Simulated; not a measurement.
One geometry of Al(OMe)3 (C3H9AlO3), several levels of theory.

```yaml
crystal:
  periodic: [false, false, false]
  atoms:
    - {symbol: Al, position_ang: [0.002129, 0.000841, -0.001393]}
    - {symbol: O, position_ang: [1.416476, 0.217228, -0.892932]}
    - {symbol: C, position_ang: [2.650352, -0.404563, -1.030154]}
    - {symbol: H, position_ang: [2.745691, -1.316270, -0.411765]}
    - {symbol: H, position_ang: [3.468058, 0.280317, -0.741193]}
    - {symbol: H, position_ang: [2.825415, -0.695372, -2.081641]}
    - {symbol: O, position_ang: [-1.285493, 1.072665, -0.186969]}
    - {symbol: C, position_ang: [-1.585403, 2.207422, -0.928410]}
    - {symbol: H, position_ang: [-0.757806, 2.521794, -1.590927]}
    - {symbol: H, position_ang: [-1.820501, 3.057679, -0.262983]}
    - {symbol: H, position_ang: [-2.473271, 2.035756, -1.563458]}
    - {symbol: O, position_ang: [-0.124599, -1.288938, 1.076809]}
    - {symbol: C, position_ang: [-1.065531, -1.803071, 1.958898]}
    - {symbol: H, position_ang: [-0.655665, -1.847456, 2.984052]}
    - {symbol: H, position_ang: [-1.345488, -2.833740, 1.675176]}
    - {symbol: H, position_ang: [-1.994374, -1.204311, 1.996899]}
basis:
  gaussian: {orbitals: def2-TZVP, initial_orbitals: start.molden}
hamiltonian: {xc: pbe}
correlation: {method: rpa}
scf: {omitted_lower_state_checks: [starts]}
```

The file start.molden holds the orbitals of an earlier run on this structure, at another level or in another basis.

```sh
$ dft run in.yaml --threads 2 --pin off --events-out ev --progress --plain --max-ram 31744MiB --backend cuda --devices 0, --max-vram 18GiB
```

Shortened log:

```
Functional definition: PBE
1882 factors; integrals over basis functions are off by at most 1.2e-3 eV
mean field evaluation 1: about -15988.3297 eV, gradient 1.3e1 eV
mean field evaluation 2: about -15988.4980 eV, gradient 1.7e-1 eV
mean field evaluation 4: about -15988.4938 eV, gradient 3.2e-4 eV
mean field evaluation 8: about -15988.4938 eV, gradient 6.0e-7 eV
mean field -15988.49382667 eV, -587.5663107399 hartree, gradient 5.9e-7 eV, S^2 0.000000; 0 other end points of the search recorded, 0 dependent functions left out
11 core orbitals not correlated: weight in the atoms' cores, before any rotation towards them, 1.000 or more for the frozen orbitals, at most 0.000 for the correlated occupied ones
reference -15933.94091486 eV, -585.5615282081 hartree; 21, 21 occupied and 245, 245 virtual orbitals, 1882 factors
Total energy: -15989.42304222 eV, -587.6004587815 hartree
Checks for a lower state left out: starts
```

Hardware: 2 threads of AMD EPYC 7R13 on a shared host and a share (18 GiB) of an NVIDIA H100 80GB HBM3. Wall time 3.3 s, peak host memory 1.3 GiB.

First input, but with `hamiltonian: {xc: {name: B3LYP}, dispersion: d4}`, `output: {orbitals: {seedname: orbitals}}` and without the key `correlation` (abridged; 2.3 s):

```
Functional definition: B3LYP
mean field -16004.40927284 eV, -588.1511925987 hartree, gradient 2.2e-5 eV, S^2 0.000000
Total energy: -16004.86578308 eV, -588.1679690404 hartree
Checks for a lower state left out: starts
```

As the first input, with `gaussian: {orbitals: def2-SVP, initial_orbitals: start.molden}`, `correlation: {method: ccsd_t}`, `output: {orbitals: {seedname: orbitals}}` and without the key `hamiltonian` (abridged; 2.4 s):

```
Functional definition: HF
mean field -15922.63296864 eV, -585.1459688494 hartree, gradient 1.6e-6 eV, S^2 0.000000
11 core orbitals not correlated: weight in the atoms' cores, before any rotation towards them, 1.000 or more for the frozen orbitals, at most 0.000 for the correlated occupied ones
second order -28.07359025 eV of doubles, -0.00000000 eV of singles
cycle   1  -28.87011899 eV  change   -8.0e-1 eV  update   1.2e-1
cycle   2  -29.57214799 eV  change   -7.0e-1 eV  update   3.4e-2
cycle   3  -29.76397260 eV  change   -1.9e-1 eV  update   1.8e-2
cycle   4  -29.75751452 eV  change    6.5e-3 eV  update   4.1e-3
cycle   5  -29.75613389 eV  change    1.4e-3 eV  update   1.7e-3
cycle   6  -29.75654235 eV  change   -4.1e-4 eV  update   5.1e-4
cycle   7  -29.75621987 eV  change    3.2e-4 eV  update   1.9e-4
cycle   8  -29.75613332 eV  change    8.7e-5 eV  update   5.8e-5
cycle   9  -29.75614792 eV  change   -1.5e-5 eV  update   2.5e-5
perturbative correction -0.70523799 eV, -0.0259170182 hartree
Total energy: -15953.09435456 eV, -586.2654041343 hartree
Checks for a lower state left out: starts
```

First input, but with `gaussian: {orbitals: 6-31G}`, `hamiltonian: {xc: hf}`, `output: {orbitals: {seedname: orbitals}}` and without the key `correlation` (abridged; 0.7 s, on the CPU threads alone):

```
Functional definition: HF
mean field -15926.87829634 eV, -585.3019817647 hartree, gradient 3.7e-5 eV, S^2 0.000000
Total energy: -15926.87829634 eV, -585.3019817647 hartree
Checks for a lower state left out: starts
```

First input, but with `hamiltonian: {xc: {name: B2PLYP}}`, `output: {forces: true}` and without the key `correlation` (abridged; 3.5 s):

```
Functional definition: B2PLYP
mean field -15981.88873780 eV, -587.3235782009 hartree, gradient 1.2e-6 eV, S^2 0.000000
11 core orbitals not correlated: weight in the atoms' cores, before any rotation towards them, 1.000 or more for the frozen orbitals, at most 0.000 for the correlated occupied ones
second order -41.92156275 eV of doubles, -0.00000000 eV of singles
Total energy: -15993.20779620 eV, -587.7395459248 hartree
Atom 0 force    -0.000461    -0.000216     0.000264 eV/Å
Atom 1 force    -0.600208     0.243399     0.114247 eV/Å
Atom 2 force     0.938783    -0.473762    -0.100288 eV/Å
Atom 3 force    -0.078012     0.304170    -0.183969 eV/Å
Atom 4 force    -0.311391    -0.187304    -0.076681 eV/Å
Atom 5 force    -0.115250     0.110714     0.334324 eV/Å
Atom 6 force     0.206036    -0.538242     0.318507 eV/Å
Atom 7 force    -0.225267     0.863706    -0.565831 eV/Å
Atom 8 force    -0.241098    -0.141717     0.232500 eV/Å
Atom 9 force     0.095341    -0.313881    -0.173019 eV/Å
Atom 10 force     0.294938    -0.001076     0.225077 eV/Å
Atom 11 force     0.396719     0.294996    -0.433771 eV/Å
Atom 12 force    -0.718878    -0.390175     0.668718 eV/Å
Atom 13 force    -0.087120     0.045751    -0.357244 eV/Å
Atom 14 force     0.124212     0.346981     0.043711 eV/Å
Atom 15 force     0.321657    -0.163343    -0.046545 eV/Å
Dipole moment:    -0.001581     0.000880    -0.000013 e Å
Checks for a lower state left out: starts
```

The first input with `hamiltonian: {xc: pbe0, dispersion: d4}`, `output: {orbitals: {seedname: orbitals}}` and without the key `correlation` (abridged; 3.9 s):

```
Functional definition: PBE0
mean field -15989.65770983 eV, -587.6090826572 hartree, gradient 2.3e-5 eV, S^2 0.000000
Total energy: -15989.90300531 eV, -587.6180970995 hartree
Checks for a lower state left out: starts
```

Geometry: PBE0-D4/def2-SVP.

B3LYP takes the VWN-RPA correlation. Correlated methods freeze 11 core orbitals.
